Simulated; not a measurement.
Harmonic frequencies (cm⁻¹) at PBE0-D4/def2-TZVP from the program: 70, 146, 328, 485, 709, 715, 856, 905, 907, 948, 1383, 1776, 2250, 2263, 2855.

Each molecule was computed in one conformer, which needn't be the lowest.

Which molecule is it?
A. `F[SiH]1CO1`
B. `F[B]1[NH][GeH2]1`
C. `B1N[SiH2]1`
D. `O=C[SiH2]F`

D.

Wall-clock times of runs on species here: PBE0-D4/def2-TZVP vibrational analysis (4 runs), 46 to 99 s each. They ran on 2 threads of various AMD EPYC and Arm Neoverse processors. Shared hosts; development build.
